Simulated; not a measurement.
Polarisabilities and homonuclear dispersion coefficients (atomic units). Code: a radial shooting solver on a logarithmic mesh with Libxc functionals. Model: non-relativistic Kohn-Sham, LB94 model potential, spin-unpolarised, spherical densities, point nucleus. Response by self-consistent Sternheimer equations with the Hartree and adiabatic LDA kernel. For heavy and open-shell atoms this level of theory can miss by tens of per cent. "Uncoupled" leaves out the induced potential. Quadrupole and octupole values are given only where no p, d or f shell is open. The Sternheimer factor gamma scales a distant field gradient at the nucleus by 1 - gamma.

species  configuration  alpha1 (bohr^3)  alpha1, uncoupled  alpha2 (bohr^5)  alpha3 (bohr^7)     C6      C8  Sternheimer gamma  recommended alpha1
Pu+       [Rn] 5f6 7s1            84.51              130.0                -                -      -       -                  -                   -
Sm3+          [Xe] 4f5            6.290              11.34                -                -  36.93       -                  -                   -
Rn                [Rn]            33.99              58.23            304.2             5274  418.5   19560               -289            35 +/- 2
Fe+       [Ar] 3d6 4s1            20.29              29.84                -                -  91.81       -                  -                   -
Cs            [Xe] 6s1            230.3              308.9             9552           188900   3157  489100              -11.8       400.9 +/- 0.7
Dy       [Xe] 4f10 6s2            148.6              273.1                -                -   2135       -                  -          163 +/- 15
Cf       [Rn] 5f10 7s2            177.0              332.8                -                -   2833       -                  -          122 +/- 20
N2+       [He] 2s2 2p1            2.528              4.387                -                -  3.507       -                  -                   -

Recommended values: Schwerdtfeger and Nagle, table of static dipole polarisabilities (2023 update), measured or computed.

Beside tabulated values, note that relativity, absent from the non-relativistic runs, is large for the heavy elements, and spin-unpolarised runs miss the spin-polarisation part of the exchange energy of open shells.

Run times: 8 timed runs behind this took 0.17 to 5 s of wall time each (median 0.88 s), on one thread (processor not recorded).
